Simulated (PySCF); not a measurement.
Intended: C$_{2}$H$_{6}$Se, triplet, at the geometry of the source list (a higher spin typed on purpose: for a closed-shell molecule this is an excited state), PySCF with PBE/6-31G.

PySCF was given this input:
```python
from pyscf import gto, scf, dft

mol = gto.M(
    atom='''
C     1.45450000   -0.06250000    0.01160000
Se    0.03300000    0.35300000   -1.25680000
C    -1.45580000    0.06700000   -0.02670000
H     1.39700000   -1.11560000    0.28790000
H     2.40710000    0.13950000   -0.47260000
H     1.33780000    0.56920000    0.89230000
H    -1.35510000   -0.91720000    0.42240000
H    -2.37750000    0.12630000   -0.59740000
H    -1.44090000    0.84020000    0.73940000
''',
    basis='6-31g',
    spin=2,
    verbose=4,
)

mf = dft.UKS(mol)
mf.xc = ',pbe'
mf.kernel()
```

It wrote (shortened):

```
PySCF version 2.14.0

[INPUT] verbose = 4
[INPUT] num. atoms = 9
[INPUT] num. electrons = 52
[INPUT] charge = 0
[INPUT] spin (= nelec alpha-beta = 2S) = 2
[INPUT] symmetry False subgroup None
[INPUT] Mole.unit = angstrom
[INPUT] Symbol           X                Y                Z      unit          X                Y                Z       unit  Magmom
[INPUT]  1 C      1.454500000000  -0.062500000000   0.011600000000 AA    2.748606648180  -0.118107882785   0.021920823045 Bohr   0.0
[INPUT]  2 Se     0.033000000000   0.353000000000  -1.256800000000 AA    0.062360962111   0.667073321971  -2.375007793353 Bohr   0.0
[INPUT]  3 C     -1.455800000000   0.067000000000  -0.026700000000 AA   -2.751063292142   0.126611650346  -0.050455687526 Bohr   0.0
[INPUT]  4 H      1.397000000000  -1.115600000000   0.287900000000 AA    2.639947396017  -2.108178464565   0.544052151262 Bohr   0.0
[INPUT]  5 H      2.407100000000   0.139500000000  -0.472600000000 AA    4.548759754441   0.263616794377  -0.893084566469 Bohr   0.0
[INPUT]  6 H      1.337800000000   0.569200000000   0.892300000000 AA    2.528075609443   1.075632110102   1.686202620949 Bohr   0.0
[INPUT]  7 H     -1.355100000000  -0.917200000000   0.422400000000 AA   -2.560767871398  -1.733256801451   0.798220315016 Bohr   0.0
[INPUT]  8 H     -2.377500000000   0.126300000000  -0.597400000000 AA   -4.492823861153   0.238672409533  -1.128922386815 Bohr   0.0
[INPUT]  9 H     -1.440900000000   0.840200000000   0.739400000000 AA   -2.722906372886   1.587747889860   1.397263496503 Bohr   0.0

nuclear repulsion = 186.458206891033
number of shells = 33
number of NR pGTOs = 158
number of NR cGTOs = 57
basis = 6-31g
ecp = {}

******** <class 'pyscf.dft.uks.UKS'> ********
method = UKS
initial guess = minao
damping factor = 0
level_shift factor = 0
DIIS = <class 'pyscf.scf.diis.CDIIS'>
diis_start_cycle = 1
diis_space = 8
diis_damp = 0
SCF conv_tol = 1e-09
SCF conv_tol_grad = None
SCF max_cycles = 50
direct_scf = True
direct_scf_tol = 1e-13
number electrons alpha = 27  beta = 25
XC library pyscf.dft.libxc version 7.1.2
    S. Lehtola, C. Steigemann, M. J. T. Oliveira, and M. A. L. Marques,  SoftwareX 7, 1–5 (2018)
XC functionals = ,pbe
    J. P. Perdew, K. Burke, and M. Ernzerhof,  Phys. Rev. Lett. 77, 3865 (1996)
    J. P. Perdew, K. Burke, and M. Ernzerhof,  Phys. Rev. Lett. 78, 1396 (1997)
radial grids:
    Treutler-Ahlrichs [JCP 102, 346 (1995); DOI:10.1063/1.469408] (M4) radial grids

becke partition: Becke, JCP 88, 2547 (1988); DOI:10.1063/1.454033
pruning grids: <function nwchem_prune>
grids dens level: 3
symmetrized grids: False
atomic radii adjust function: <function treutler_atomic_radii_adjust>
small_rho_cutoff = 0
Set gradient conv threshold to 3.16228e-05
tot grids = 107512
init E= -2382.24904726569

cycle= 1 E= -2382.07615387361  delta_E= 0.173  |g|= 3.62  |ddm|= 7.46

cycle= 2 E= -2380.78375377557  delta_E= 1.29  |g|= 3.81  |ddm|= 7.58

cycle= 3 E= -2383.69539183863  delta_E= -2.91  |g|= 0.517  |ddm|= 12.3

cycle= 4 E= -2383.78095533048  delta_E= -0.0856  |g|= 0.408  |ddm|= 12.5

cycle= 5 E= -2383.91835754715  delta_E= -0.137  |g|= 0.169  |ddm|= 1.72

cycle= 6 E= -2383.92981135649  delta_E= -0.0115  |g|= 0.0741  |ddm|= 2.06

cycle= 7 E= -2383.92709018575  delta_E= 0.00272  |g|= 0.0876  |ddm|= 4.18

cycle= 8 E= -2383.93251617067  delta_E= -0.00543  |g|= 0.0286  |ddm|= 4.77

cycle= 9 E= -2383.93314342099  delta_E= -0.000627  |g|= 0.0186  |ddm|= 2.95

cycle= 10 E= -2383.93364643949  delta_E= -0.000503  |g|= 0.00414  |ddm|= 1.46

cycle= 11 E= -2383.93365850671  delta_E= -1.21e-05  |g|= 0.00298  |ddm|= 0.464

cycle= 12 E= -2383.93367279269  delta_E= -1.43e-05  |g|= 0.000343  |ddm|= 0.235

cycle= 13 E= -2383.9336729675  delta_E= -1.75e-07  |g|= 7.05e-05  |ddm|= 0.0245

cycle= 14 E= -2383.93367297067  delta_E= -3.18e-09  |g|= 1.19e-05  |ddm|= 0.00152

cycle= 15 E= -2383.93367297072  delta_E= -5.23e-11  |g|= 6.11e-06  |ddm|= 0.000237

Extra cycle  E= -2383.93367296667  delta_E= 4.06e-09  |g|= 5.64e-05  |ddm|= 0.00371
converged SCF energy = -2383.93367296667  <S^2> = 2.0000663  2S+1 = 3.0000442
```

Q: What went wrong, and how is it mended?

A: A comma was put ahead of the name, which keeps the correlation part alone. The run ends without an error, but with the wrong result: -2383.93367 Eh against -2480.33276 Eh for the correct input (96.40 Eh). Signs: functional in use ,pbe in place of pbe. Mend: 'pbe'.
```diff
 mf = dft.UKS(mol)
-mf.xc = ',pbe'
+mf.xc = 'pbe'
 mf.kernel()
```
